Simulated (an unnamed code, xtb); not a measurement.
Ranking isomers of C3H4FNSSi

4 gas-phase structures of C3H4FNSSi, from a drawn sample of its isomers (lower ones may exist). Each was relaxed with GFN2-xTB:

A. `Fc1ncsc1[SiH3]`, a singlet
B. `Fc1nc([SiH3])cs1`, a singlet
C. `Fc1ncc([SiH3])s1`, a singlet
D. `Fc1csc([SiH3])n1`, a singlet

Q: Estimate their order in r2SCAN-D4/def2-SVP energy at these geometries, lowest first.

A: Calculated order at r2SCAN-D4/def2-SVP: A (0.0), C (2.0), D (3.5), B (5.0) kcal/mol.

Energies above the lowest of each column, in kcal/mol; the last columns are at B3LYP/def2-SVP geometries:

```json
{"structure": "A", "GFN2-xTB": "0.0", "HF/STO-3G": "1.2", "r2SCAN-D4/def2-SVP": "0.0", "B3LYP/def2-SVP": "0.0", "CCSD(T)/def2-SVP + ΔMP2/def2-TZVPP": "0.0"}
{"structure": "C", "GFN2-xTB": "1.7", "HF/STO-3G": "0.0", "r2SCAN-D4/def2-SVP": "2.0", "B3LYP/def2-SVP": "1.9", "CCSD(T)/def2-SVP + ΔMP2/def2-TZVPP": "1.8"}
{"structure": "D", "GFN2-xTB": "1.3", "HF/STO-3G": "2.4", "r2SCAN-D4/def2-SVP": "3.5", "B3LYP/def2-SVP": "2.3", "CCSD(T)/def2-SVP + ΔMP2/def2-TZVPP": "2.5"}
{"structure": "B", "GFN2-xTB": "1.9", "HF/STO-3G": "0.4", "r2SCAN-D4/def2-SVP": "5.0", "B3LYP/def2-SVP": "4.2", "CCSD(T)/def2-SVP + ΔMP2/def2-TZVPP": "4.4"}
```

CCSD(T)/def2-SVP + ΔMP2/def2-TZVPP puts A lowest; HF/STO-3G picks C. D keeps a small imaginary mode. ΔMP2 is the change of the MP2 energy from the smaller to the larger basis.

Over these structures GFN2-xTB departs from r2SCAN-D4/def2-SVP by 1.3 kcal/mol on average once a common shift is removed. The r2SCAN-D4/def2-SVP energy: about 1.4 s on a shared host. (unnamed code, xtb 6.7.1.)
